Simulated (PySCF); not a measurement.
Unknown compound

An unknown has the formula C$_{5}$H$_{7}$NOSi. Its calculated NMR data are:

1H NMR (600 MHz, computed): δ 7.22 (m, 1H), 6.23 (m, 1H), 5.24 (m, 1H), 4.99 (m, 1H), 4.41 (m, 1H), 4.05 (m, 1H), 3.40 (m, 1H).

13C{1H} NMR (computed): δ 156.5 (CH), 133.6 (CH), 123.6 (C), 67.0 (CH2), 31.9 (CH).

[PySCF 2.14: geometry: GFN2-xTB; shielding tensors at PBE0/pcSseg-1 (GIAO); non-relativistic Hamiltonian; no solvent model; single conformer]

References, each an isolated molecule treated in the same way: 1H (σref 31.72) and 13C (σref 186.93) against TMS.

Q: Which candidate is it?
A. N#C[C@@H]1C=C[SiH2]OC1
B. C/C=C\[Si@@H](C#N)C=O
C. [SiH3]Oc1cccnc1
D. [SiH3]Oc1ccccn1
E. O=CNC1=C[SiH2]C=C1
F. [SiH3]Oc1ccncc1

A: A. 

- Rings plus π bonds: 4 (1 ring in the answer).
- 5 carbon signals for 5 carbons: no two carbons are equivalent.
- Carbon types of the structure: 1 × C, 3 × CH, 1 × CH2, leaving 2 H on heteroatoms.
- δC 156.5, 133.6: alkene CH; the olefinic region.
- δC 123.6: nitrile carbon; typical of a nitrile.
- δC 67.0: sp3 CH2 bonded to O; pulled downfield by the heteroatom.
- δH 7.22, 6.23: hydrogen on an alkene CH; a vinylic proton, deshielded by the sp2 carbon and the C=C anisotropy.
- δH 4.41, 4.05: hydrogen on an sp3 CH2 bonded to O; its carbon carries O, which withdraws density.

The others: [SiH3]Oc1cccnc1 would give 5 signals for carbon-bound and other non-exchanging H, not 7; [SiH3]Oc1ccccn1 would give 5 signals for carbon-bound and other non-exchanging H, not 7; O=CNC1=C[SiH2]C=C1 would give 5 signals for carbon-bound and other non-exchanging H, not 7; [SiH3]Oc1ccncc1 would give 3 carbon signals, not 5; C/C=C\[Si@@H](C#N)C=O would give 5 signals for carbon-bound and other non-exchanging H, not 7.

Shifts are as computed. Against solution values, carbons near 30 ppm lie about +3 ppm off and those near 130 ppm about +5 ppm. Of 1211 compounds with measured shifts, 218 miss one by over three times the rms of a fit or turn the order of signals round; such compounds aren't used in these exercises. No couplings were computed; multiplicities are counted from neighbouring protons, with m where these are inequivalent, close in shift, in a saturated or five-membered ring or joined by F or P, and br s for small geminal =CH2 splittings.

Cost: 6 timed runs behind this (PBE0/pcSseg-1 NMR shielding; inputs of 15 atoms) needed 21 s to 1.8 min of wall time each (median 45 s), on one thread of various AMD EPYC, Arm Neoverse and Intel Xeon processors (where recorded). Some hosts were shared with other jobs, which can slow a run.
